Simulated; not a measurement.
The numbers below are computed, except where a source is named.
All-electron atom: Fm10+ in [Rn] 5f4. Code: a radial shooting solver on a logarithmic mesh with Libxc functionals. Model: scalar-relativistic Kohn-Sham, PBE, spin-polarised, spherical densities, point nucleus; open shells are filled with parallel spins first (spin-orbit coupling, left out, can overturn this in heavy ions).

Unscreened Slater integrals over Kohn-Sham orbitals (cm^-1). They are taken over the spin-up orbitals. Empty in this configuration: 6d.

F0(6p,6p): 151560
F2(6p,6p): 83704
F0(6p,5f): 173330
F2(6p,5f): 75497
G2(6p,5f): 38430
G4(6p,5f): 30950
F0(6p,6s): 161740
G1(6p,6s): 101820
F0(6p,5d): 180900
F2(6p,5d): 66505
G1(6p,5d): 18991
G3(6p,5d): 18962
F0(6p,6d): 136350
F2(6p,6d): 71775
G1(6p,6d): 83313
G3(6p,6d): 53669
F0(5f,5f): 224510
F2(5f,5f): 116060
F4(5f,5f): 77772
F6(5f,5f): 57907
F0(5f,6s): 192860
G3(5f,6s): 52727
F0(5f,5d): 245110
F2(5f,5d): 124560
F4(5f,5d): 83162
G1(5f,5d): 153470
G3(5f,5d): 96572
G5(5f,5d): 69656
F0(5f,6d): 150120
F2(5f,6d): 55659
F4(5f,6d): 30544
G1(5f,6d): 20821
G3(5f,6d): 19502
G5(5f,6d): 16071
F0(6s,6s): 175800
F0(6s,5d): 203700
G2(6s,5d): 35889
F0(6s,6d): 142680
G2(6s,6d): 47435
F0(5d,5d): 273620
F2(5d,5d): 145280
F4(5d,5d): 99660
F0(5d,6d): 155220
F2(5d,6d): 47424
F4(5d,6d): 23345
G0(5d,6d): 9373.8
G2(5d,6d): 12577
G4(5d,6d): 11096
F0(6d,6d): 126010
F2(6d,6d): 69123
F4(6d,6d): 47936

Derived for the open shells (J is the average intra-shell exchange parameter used in DFT+U). 5f: F4/F2 = 0.670, F6/F2 = 0.499, J = (286 F2 + 195 F4 + 250 F6)/6435 = 9765 cm^-1.

Run time: the calculation behind this took 0.35 s of wall time on one thread (processor not recorded).
